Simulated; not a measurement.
Coupled-cluster diagnostics for Cr(C6H5iPr)(CO)3 (C₁₂H₁₂CrO₃).

Geometry of the singlet (r2SCAN-D4/def2-SVP):

```xyz
28

C    -0.3323    0.0333   -0.5759
C    -1.7016    0.6775   -0.4776
C    -2.3675    0.6587   -1.8614
C    -2.6051    0.0526    0.5829
C     0.7622    0.8014   -1.0860
C     2.0479    0.2373   -1.2021
C     2.2752   -1.1203   -0.8401
C     1.2018   -1.8826   -0.3392
C    -0.1001   -1.3168   -0.2227
C     1.3487   -1.1118    2.3483
C     0.4710    1.2367    1.8062
C     2.9358    0.6739    1.4178
Cr    1.3531   -0.0495    0.8611
O     1.3419   -1.8018    3.2808
O    -0.1154    2.0569    2.3826
O     3.9456    1.1349    1.7542
H    -1.5283    1.7324   -0.1961
H    -3.3369    1.1803   -1.8295
H    -2.5489   -0.3779   -2.1904
H    -1.7408    1.1483   -2.6231
H    -2.9160   -0.9669    0.3013
H    -3.5223    0.6508    0.6933
H    -2.1082    0.0062    1.5637
H     0.6079    1.8569   -1.3254
H     2.8835    0.8578   -1.5352
H     3.2797   -1.5447   -0.8912
H     1.3742   -2.9075   -0.0019
H    -0.9051   -1.9160    0.2057
```

Correlated methods freeze 20 core orbitals; core or outer-core shells of Cr are correlated, in sets that lack core-valence functions. Another isomer (singlet) lies 0.35 eV lower at PBE0-D4/def2-TZVP; other spin states weren't run for this one.

Question: Estimate the CCSD(T) correlation energy, the shares of MP2 and (T), T1 and the reference's ⟨S²⟩ for: charge 0, singlet, own geometry in def2-SVP; and the rough time on 2 threads of AMD EPYC 7R13 on a shared host and a share (18 GiB) of an NVIDIA H100 80GB HBM3.

Answer: 
```
                          state     basis  correlation (eV)  MP2 share (%)  (T) share (%)     T1  ⟨S²⟩ (pure)  wall time                                          remarks
charge 0, singlet, own geometry  def2-SVP           -77.301           97.1            5.2  0.028  0.00 (0.00)       52 s  flagged by the program, restricted SCF unstable
```
Customary marks for T1 are 0.02 (closed shells), 0.045 (open shells) and about 0.05 (3d metals). T1 exceeds 0.02 in 1 of 1 rows and 0.045 in 0; the higher it lies, the less the single-reference result can be trusted.
